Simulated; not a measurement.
A set of 12 reactions (ligand exchange), with CCSD(T)/CBS values in kJ/mol:

```json
{"reaction": "`C[S][Ge][SH]` + NH₃ → `[NH2][Ge][SH]` + CH₃SH", "ΔE": "36.0"}
{"reaction": "`CN[SiH](C)S` + H₂Se → `C[SiH](S)[SeH]` + CH₃NH₂", "ΔE": "-11.1"}
{"reaction": "`CS[SiH2]S` + `C[SeH]` → `C[Se][SiH2]S` + CH₃SH", "ΔE": "-5.1"}
{"reaction": "`[F][Cd][Cl]` + H–F → `[F][Cd][F]` + HCl", "ΔE": "92.8"}
{"reaction": "`O=C=[N][Sn]([F])([F])[F]` + `CNC` → `C[N](C)[Sn]([F])([F])[F]` + `N=C=O`", "ΔE": "19.7"}
{"reaction": "`[CH3][AlH][O][SiH2]O` + `[SiH3][SiH2]S` → `O[SiH2]S[SiH2][SiH3]` + `[CH3][AlH][OH]`", "ΔE": "58.1"}
{"reaction": "`[SiH3][O][Zn][O][SiH3]` + `C=NCS` → `C=NCS[SiH3]` + `[OH][Zn][O][SiH3]`", "ΔE": "47.7"}
{"reaction": "`CB(C)[SiH2]Cl` + H–F → `CB(C)[SiH2]F` + HCl", "ΔE": "-26.1"}
{"reaction": "`CC(C)(C)[NH][Ge]([F])([Cl])[Cl]` + H–F → `[F][Ge]([F])([Cl])[Cl]` + `CC(C)(C)N`", "ΔE": "-16.4"}
{"reaction": "`[NH2][AlH][SeH]` + H–F → `[F][AlH][SeH]` + NH₃", "ΔE": "-90.9"}
{"reaction": "`[SiH3][Se]BCl` + `OC(O)=[Se]` → `OC(=[Se])O[SiH3]` + `ClB[SeH]`", "ΔE": "-26.6"}
{"reaction": "`[SiH3]S[CH2][GeH3]` + `[OH][Mg][N]([SiH3])[SiH3]` → `[SiH3][O][Mg][N]([SiH3])[SiH3]` + `S[CH2][GeH3]`", "ΔE": "-68.4"}
```

Gas-phase electronic energies from the program, PBE0-D4/def2-TZVP geometries. CCSD(T)/CBS is the MP2 limit (def2-TZVPP, def2-QZVPP) plus CCSD(T) − MP2 in def2-TZVPP, frozen cores. This one scheme is used for every species. Functionals use def2-TZVPP. def2 core potentials past Kr. For Cd, Ge, Mg, Se, Sn outer-core shells are correlated without core-valence functions, which leaves a few kJ/mol of doubt a bond. Scalar relativity is left out up to krypton. Each species was taken in one conformer, which may not be the lowest.

Problem. Give the mean, mean absolute and largest difference (level minus CCSD(T)/CBS, kJ/mol) for: PBE-D4, r2SCAN-D4, PBE0-D4, ωB97X-V, ωB97M-V, B2PLYP, PBE, r2SCAN, PBE0, MP2/def2-TZVPP, CCSD/def2-TZVPP, HF/def2-QZVPP, HF/CBS(def2), CCSD/CBS(def2). (An estimate is asked.)

Solution. The program gave:
```csv
level,mean,mean absolute,largest
PBE-D4,-2.0,9.6,-20.2
r2SCAN-D4,-2.1,5.0,-16.5
PBE0-D4,0.6,6.0,13.0
ωB97X-V,-1.8,4.7,-13.0
ωB97M-V,-1.1,3.7,-10.6
B2PLYP,-2.1,6.0,-20.2
PBE,-3.3,9.1,-23.6
r2SCAN,-2.5,5.3,-21.4
PBE0,-0.6,5.9,-19.6
MP2/def2-TZVPP,1.1,1.4,3.8
CCSD/def2-TZVPP,-0.1,5.7,9.8
HF/def2-QZVPP,-0.4,18.8,-39.9
HF/CBS(def2),-0.5,19.0,-40.3
CCSD/CBS(def2),-0.1,2.8,5.5
```

The largest T1 diagnostic in the set is 0.018, for `[F][Cd][F]` (customary mark 0.02).

CCSD(T)/CBS is a level of theory with its own doubt, and the functionals carry their triple-zeta basis error, so these figures describe this set and don't rank the functionals.

Wall times of runs on species here (2 to 19 atoms): PBE-D4/def2-TZVPP single point (42 runs), 0.2 to 13 s each on 2 to 6 threads, plus one NVIDIA H100 GPU for 4 of the runs; B97M-V/def2-TZVPP single point (35 runs), 0.45 to 14 s each on 2 to 6 threads, plus one NVIDIA H100 GPU for 4 of the runs; MP2/def2-QZVPP single point (33 runs), 4.7 to 42 s each on 2 to 6 threads, plus one NVIDIA H100 GPU for 3 of the runs; PBE0-D4/def2-TZVP vibrational analysis (34 runs), 1.2 s to 5.1 min each on 2 to 4 threads, plus one NVIDIA H100 GPU for 3 of the runs. They ran on various AMD EPYC, Arm Neoverse and Intel Xeon processors (where recorded). Some hosts and some GPUs were shared, and the program was a development build.
